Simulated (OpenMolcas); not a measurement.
# Worked example: vertical energy of the triplet above the singlet of C5H6O2 (furfuryl alcohol)

C5H6O2: 13 atoms, total charge 0, spin state singlet. SMILES: `OCc1ccco1`. The shape is that of a GFN2-xTB optimisation. This is one conformer, not always the lowest.

Both states at this one shape; open shells run unrestricted unless said. 1 Eh = 27.2114 eV.

```tsv
level	program	singlet C5H6O2 (Eh)	triplet C5H6O2 (Eh)
HF/ANO-L-MB	OpenMolcas	-341.933088	-341.804014
HF/ANO-L-VDZ	OpenMolcas	-342.420809	-342.297874
HF/ANO-L-VDZP	OpenMolcas	-342.614038	-342.495290
```

Task: Work out the vertical gap, second state less first, at each level.

Result: 
1. HF/ANO-L-MB: -341.804014 − (-341.933088) = 0.129074 Eh = 3.51 eV.
2. HF/ANO-L-VDZ: -342.297874 − (-342.420809) = 0.122935 Eh = 3.35 eV.
3. HF/ANO-L-VDZP: -342.495290 − (-342.614038) = 0.118748 Eh = 3.23 eV.

No measured value is set beside it here; the levels span 3.23 to 3.51 eV. Minimal sets are far from the basis-set limit. The second state is spin-contaminated at HF/ANO-L-MB (⟨S²⟩ = 2.23).

Run times: 6 timed runs behind this (inputs of 13 atoms) needed 33 s to 5.5 min of wall time each (median 41 s), on one thread of Arm Neoverse V1. Launch command of the longest: `pymolcas job.input > job.log`. The hosts were shared with other jobs, which can slow a run.
